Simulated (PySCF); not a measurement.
# NMR data sheet: C6H10ClFSi

* Formula: C6H10ClFSi
* SMILES: CC(C)=C[SiH2]/C(F)=C/Cl
* InChI: InChI=1S/C6H10ClFSi/c1-5(2)4-9-6(8)3-7/h3-4H,9H2,1-2H3/b6-3+
* Point group of the computed structure: C1
* Degrees of unsaturation: 2
* Carbon signals: 6
* Proton signals: 5

Atoms are numbered as in `[CH3:1][C:2]([CH3:3])=[CH:4][SiH2:5]/[C:6]([F:7])=[CH:8]/[Cl:9]`. Hydrogens are named by the atom that carries them.

In vacuum, no relativistic terms, fast rotation and ring inversion assumed for equivalent nuclei, single conformer. PBE0/pcSseg-1 with gauge-including orbitals; coordinates at the GFN2-xTB level; PySCF.

Scale: 1H (σ = 31.72 ppm) and 13C (σ = 186.93 ppm) and 29Si (σ = 349.16 ppm) against TMS; 19F (σ = 170.95 ppm) against CFCl3 (reference shieldings calculated alike).

| carbon | δC, type | δH (multiplicity) | HMBC from (2–3 bonds) | span of the C tensor (ppm) |
| --- | --- | --- | --- | --- |
| C1 | 31.8, CH3 | 2.03 (s) | H(C4), H(C3) | 53 |
| C2 | 171.0, C | – | H(C4), H(Si5), H(C1), H(C3) | 275 |
| C3 | 27.2, CH3 | 1.94 (s) | H(C4), H(C1) | 36 |
| C4 | 116.2, CH | 5.50 (m) | H(Si5), H(C1), H(C3) | 176 |
| C6 | 172.6, C | – | H(C8), H(C4), H(Si5) | 153 |
| C8 | 123.4, CH | 5.56 (m) | H(Si5) | 158 |

Other nuclei:
```json
{"atoms": "H(Si5)", "nucleus": "1H", "environment": "hydrogen on a silicon bonded to 2 C", "δ (ppm)": "4.72", "σ (ppm)": "27.00"}
{"atoms": "F7", "nucleus": "19F", "environment": "vinylic fluorine", "δ (ppm)": "-112.1", "σ (ppm)": "283.1"}
{"atoms": "Si5", "nucleus": "29Si", "environment": "silicon bonded to 2 C, 2 H", "δ (ppm)": "-67.4", "σ (ppm)": "416.6"}
```

Carbon types of the structure: 2 × C, 2 × CH, 2 × CH3, leaving 2 H on heteroatoms. δC 172.6, 171.0: fully substituted alkene carbon. δC 123.4, 116.2: alkene CH; as expected for a trigonal carbon in a double bond. δC 31.8, 27.2: allylic methyl carbon; saturated and bonded to C and H only. δH 5.56, 5.50: hydrogen on an alkene CH; olefinic region. δH 2.03, 1.94: hydrogen on an allylic methyl carbon; allylic position.

Carbons that carry Cl, above all several Cl atoms, come out too deshielded, partly because spin–orbit coupling is missing. Splittings by 19F in the carbon and heteronuclear signals aren't shown, as no couplings were computed. Shifts are as computed. Against solution values, carbons near 30 ppm lie about +3 ppm off and those near 130 ppm about +5 ppm; carbons on Cl a further +6 ppm. Of 1211 compounds with measured shifts, 218 miss one by over three times the rms of a fit or turn the order of signals round; such compounds aren't used in these exercises. Unscaled 19F shifts against computed CFCl3 carry errors that often reach 10 to 50 ppm. Multiplicities follow the n + 1 count of equivalent neighbours, as no J values were calculated; m marks all less simple cases, F and P coupling included.

Run time: the PBE0/pcSseg-1 NMR shielding run behind this (19 atoms in its input) took 45 s (wall time) on one thread of Arm Neoverse V2, with a peak memory of 1 GiB. The host was shared with other jobs.
